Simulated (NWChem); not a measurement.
System: AlAsH6O; SMILES of its parts [AsH3].[OH][AlH2]

```xyz
9

Al    -0.6497     1.5539    -0.0001
H     -1.4200     1.4974     1.3986
H     -1.4058     1.4368    -1.3925
O      0.9181     2.2907    -0.0668
H      1.3284     2.5626     0.7639
As     0.0558    -1.1594    -0.0038
H      0.8791    -1.8106     1.0996
H      0.8898    -1.7092    -1.1512
H     -1.0108    -2.2442    -0.0552
```
Atoms are numbered in this order, from 1.

Computed with NWChem. Pople sets run with spherical d functions. Geometry: optimised at B3LYP/6-31G* (spherical d). Level M06-2X/6-31G*: energy and gradient on several grids; changes count from the extra-fine grid, which is no exact limit either.

Question: Which is the coarsest grid (medium; xcoarse; fine; coarse; xfine) from which on the energy stays within 50 μHa and each gradient component within 100 μHa/bohr of xfine?

Answer: fine.
```csv
grid,size of the energy change (μHa),largest change of a gradient component (μHa/bohr),"time, medium = 1 (rough)"
xcoarse,20000,8000,about 1
coarse,300,300,about 1
medium,10,200,about 1
fine,< 10,40,about 1
xfine,< 10,< 30,2
```
